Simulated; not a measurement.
1,2-elimination

Start structure (C₂H₆BClO, singlet), relaxed at PBE0-D4/def2-TZVP:

```
11
angstrom
B -0.4634 0.1057 -0.2411
O 0.6616 -0.0212 0.4778
C 1.6653 -0.9879 0.2253
C -1.5175 1.1989 0.1075
H -1.2108 1.8033 0.9622
Cl -0.7600 -0.9934 -1.6174
H 2.4465 -0.8434 0.9706
H 2.0860 -0.8603 -0.7741
H 1.2623 -1.9990 0.3101
H -1.6846 1.8575 -0.7498
H -2.4854 0.7398 0.3291
```

The step: C₂H₆BClO ([CH3][O][B]([CH3])[Cl]) → CH₂BCl ([CH2][B][Cl]) + CH₄O ([CH3][OH]) (still joined by a long B–O bond); bonds formed: O2–H5; bonds broken: C4–H5; bonds weakened to dative contacts: B1–O2. Program: an electronic-structure code. Basis: def2-TZVPP and def2-QZVPP. Cores are frozen in the correlated methods. Extrapolation: Hartree–Fock as exp(−7.88 √X), correlation as X^−2.97. Energies below are by CCSD(T) at an estimated basis limit (MP2 extrapolated from triple and quadruple zeta, plus CCSD(T) − MP2 in triple zeta).

Problem. What are the electronic barrier and the energy of the step, from the start structure to the end structure? (Judge from chemistry; the value comes from the calculation.)

Solution. By the calculation: Barrier 83.78 kcal/mol; step energy 66.95 kcal/mol (uphill); reverse barrier, their difference, 16.83 kcal/mol. Barrier and step energy count from the start structure, the reverse barrier from the end structure.

The saddle point: One imaginary mode of 1454i cm⁻¹.
```tsv
pair	start (Å)	saddle (Å)	end (Å)
O2–H5	2.66	1.15	0.97
B1–O2	1.34	1.51	1.57
C4–H5	1.09	1.60	2.43
```

Zero-point energy (harmonic, PBE0-D4): ZPE is 53.44 kcal/mol at the start and 49.97 kcal/mol at the saddle, so the barrier goes from 83.78 to 80.31 kcal/mol.

No T1 diagnostic of these runs exceeds 0.013.

Labels in which every atom is bracketed show which atoms are joined, not bond orders.

For scale, one of the runs: CCSD(T)/def2-TZVPP, 250 basis functions, launched by `dft run in.yaml --threads 4 --pin off --events-out ev --progress --plain --max-ram 9574MiB`. The run took 4.2 min on 4 CPU threads of an Intel Xeon (shared host), with 5.5 GiB of host memory at its peak.
